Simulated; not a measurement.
`[SiH3][CH]1[NH][GeH2]1` → `[GeH3][SiH]1CN1`  (isomerisation)

Calculated with an electronic-structure code (gas phase, PBE0-D4/def2-TZVP geometries, no zero-point term in ΔE). CBS: MP2 limit from def2 TZ/QZ plus the TZ coupled-cluster correction, frozen cores. For Ge outer-core shells are correlated without core-valence functions, which leaves a few kJ/mol of doubt a bond. Scalar relativity is left out up to krypton.

| species | CCSD(T)/CBS(def2) energy (Eh) |
| --- | --- |
| `[SiH3][CH]1[NH][GeH2]1` | -2462.09601 |
| `[GeH3][SiH]1CN1` | -2462.11644 |

(1) Work out ΔE.

Largest T1 diagnostic among the species: 0.013.

Answers

(1) ΔE = (-2462.11644) − (-2462.09601) = -0.02043 Eh = -0.56 eV.

In def2-TZVPP, CCSD(T) changes the Hartree–Fock value by +0.11 eV (the triples alone add +0.03 eV) and MP2 changes it by +0.17 eV.

Wall-clock times of runs on species here: CCSD(T)/def2-TZVPP single point (2 runs), 3 min each. They ran on 4 threads of Arm Neoverse V1 (where recorded). Some shared hosts; development build.
